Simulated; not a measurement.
A set of 12 reactions (redistribution), with CCSD(T)/CBS values in kJ/mol:

```
                                                                                                                                    reaction      ΔE
                                                                          `[GeH3][CH]=[Se]` + `OCSC[SiH3]` → `OC[S][GeH3]` + `[SiH3]CC=[Se]`   -78.0
                                                                                   `CCB(O)BCl` + `N[SiH](F)Br` → `CCB(O)Br` + `N[SiH](F)BCl`    15.3
                                                     `[SiH3][NH][AlH][SiH2]Cl` + `B[Se][SiH2]F` → `B[Se][SiH2]Cl` + `F[SiH2][AlH][NH][SiH3]`    13.3
                                                                                `C=CB[SeH]` + `[AlH2][CH2]Cl` → `BC=C` + `Cl[CH2][AlH][SeH]`   -44.4
                                                                                   `PO[AsH2]` + `[SiH3][SiH3]` → `[SiH3][AsH2]` + `[SiH3]OP`  -151.3
                                                                         `C[Te]B(O)O` + `O[SiH](F)[SiH3]` → `C[Te][SiH](O)F` + `OB(O)[SiH3]`     7.7
                                                                             `[F][Al]([F])[I]` + `BS[SiH3]` → `B[S][Al]([F])[F]` + `[SiH3]I`     0.3
                                                                                `C[BH][GeH2][SiH3]` + `BCBN` → `B[CH2][GeH2][SiH3]` + `CBBN`    35.6
`[CH3][GeH]([Cl])[SeH]` + `C[B-]1(O)OC(C(F)(F)F)=CC(C(F)(F)F)=[O+]1` → `[CH3][GeH]([OH])[SeH]` + `C[B-]1(Cl)OC(C(F)(F)F)=CC(C(F)(F)F)=[O+]1`    46.8
                                                         `C[SiH](Cl)Cl` + `C[SiH]([AlH2])O[SiH3]` → `[SiH3]O[SiH](Cl)Cl` + `C[SiH](C)[AlH2]`   -10.3
                                                                                       `NBO[SiH2]F` + `N[SiH2]F` → `NBN` + `F[SiH2]O[SiH2]F`   -27.4
                                                                   `CO[B]([AlH2])[SiH3]` + `F[SiH](S)I` → `COB([SiH3])I` + `F[SiH]([AlH2])S`   -24.8
```

Program: an electronic-structure code. Geometries: PBE0-D4/def2-TZVP. ΔE: electronic, gas phase. CCSD(T)/CBS adds triple-zeta CCSD(T) − MP2 to the extrapolated MP2 energy (def2 sets, frozen cores). Functionals use def2-TZVPP. B3LYP here is the variant with VWN-RPA as its local correlation; programs differ in this. def2 core potentials past Kr. For As, Br, Ge, I, Se, Te outer-core shells are correlated without core-valence functions, which leaves a few kJ/mol of doubt a bond. Scalar relativity is left out up to krypton. Each species was taken in one conformer, which may not be the lowest. Close contacts that the SMILES don't draw, and that count in the energies: H···Al 1.92 Å in `B[S][Al]([F])[F]`; S···Al 2.53 Å in `F[SiH]([AlH2])S`.

(1) Give the mean, mean absolute and largest difference (level minus CCSD(T)/CBS, kJ/mol) for: r2SCAN-D4, PBE0-D4, ωB97M-V, B2PLYP, PBE, PBE0, B3LYP, MP2/def2-TZVPP, SCS-MP2/def2-TZVPP, CCSD(T)/def2-TZVPP, HF/def2-QZVPP, MP2/def2-QZVPP, HF/CBS(def2), CCSD/CBS(def2). (Best estimate.)

The largest T1 diagnostic in the set is 0.016, for `[SiH3]CC=[Se]` (customary mark 0.02).

CCSD(T)/CBS is a level of theory with its own doubt, and the functionals carry their triple-zeta basis error, so these figures describe this set and don't rank the functionals.

Answers

(1) The program gave:
| level | mean | mean absolute | largest |
| --- | --- | --- | --- |
| r2SCAN-D4 | -1.0 | 3.5 | -12.4 |
| PBE0-D4 | -0.2 | 3.4 | -10.3 |
| ωB97M-V | 0.4 | 1.6 | 4.7 |
| B2PLYP | 1.1 | 2.3 | 5.9 |
| PBE | 0.9 | 5.6 | 21.1 |
| PBE0 | 0.3 | 3.6 | -10.4 |
| B3LYP | 2.1 | 4.0 | 7.9 |
| MP2/def2-TZVPP | -1.1 | 2.2 | -5.9 |
| SCS-MP2/def2-TZVPP | 0.3 | 1.5 | 5.8 |
| CCSD(T)/def2-TZVPP | 0.6 | 2.1 | 4.1 |
| HF/def2-QZVPP | 3.2 | 9.1 | 23.5 |
| MP2/def2-QZVPP | -1.5 | 1.7 | -7.7 |
| HF/CBS(def2) | 3.2 | 9.1 | 23.6 |
| CCSD/CBS(def2) | 0.5 | 1.7 | 5.0 |

Wall-clock times of runs on species here (4 to 21 atoms): PBE0-D4/def2-TZVPP single point (48 runs), 1.2 to 18 s each on 2 to 11 threads, plus one NVIDIA H100 GPU for 2 of the runs; B97M-V/def2-TZVPP single point (33 runs), 3.1 to 21 s each on 2 to 11 threads, plus one NVIDIA H100 GPU for 2 of the runs; wB97M-V/def2-TZVPP single point (48 runs), 3.9 to 20 s each on 2 to 11 threads, plus one NVIDIA H100 GPU for 2 of the runs; MP2/def2-QZVPP single point (47 runs), 6.5 to 44 s each on 2 to 11 threads, plus one NVIDIA H100 GPU for 2 of the runs; PBE0-D4/def2-TZVP relaxation (48 runs), 5.5 s to 7.6 min each on 2 to 11 threads, plus one NVIDIA H100 GPU for 2 of the runs; PBE0-D4/def2-TZVP vibrational analysis (31 runs), 20 s to 5 min each on 2 to 4 threads. They ran on various AMD EPYC, Arm Neoverse and Intel Xeon processors (where recorded). Some hosts were shared, so the times are rough. The program was a development build.
